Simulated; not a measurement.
Lu V, configuration [Xe] 4f13. Method: non-relativistic Kohn-Sham, LDA (Slater exchange, VWN5 correlation), spin-polarised, spherical densities, point nucleus; open shells are filled with parallel spins first (spin-orbit coupling, left out, can overturn this in heavy ions); relativity is left out, which matters for an element this heavy; computed with a radial shooting solver on a logarithmic mesh with Libxc functionals.

Unscreened Slater integrals over Kohn-Sham orbitals (cm^-1). They are taken over the spin-up orbitals.

F0(4f,4f): 308500
F2(4f,4f): 147820
F4(4f,4f): 92973
F6(4f,4f): 66952
F0(4f,5p): 177330
F2(4f,5p): 55726
G2(4f,5p): 24532
G4(4f,5p): 19796
F0(4f,5s): 191690
G3(4f,5s): 26991
F0(5p,5p): 145000
F2(5p,5p): 78604
F0(5p,5s): 151650
G1(5p,5s): 104720
F0(5s,5s): 159540

Derived for the open shells (J is the average intra-shell exchange parameter used in DFT+U). 4f: F4/F2 = 0.629, F6/F2 = 0.453, J = (286 F2 + 195 F4 + 250 F6)/6435 = 11990 cm^-1.

Run time: the run behind this took 0.23 s of wall time on one thread (processor not recorded).
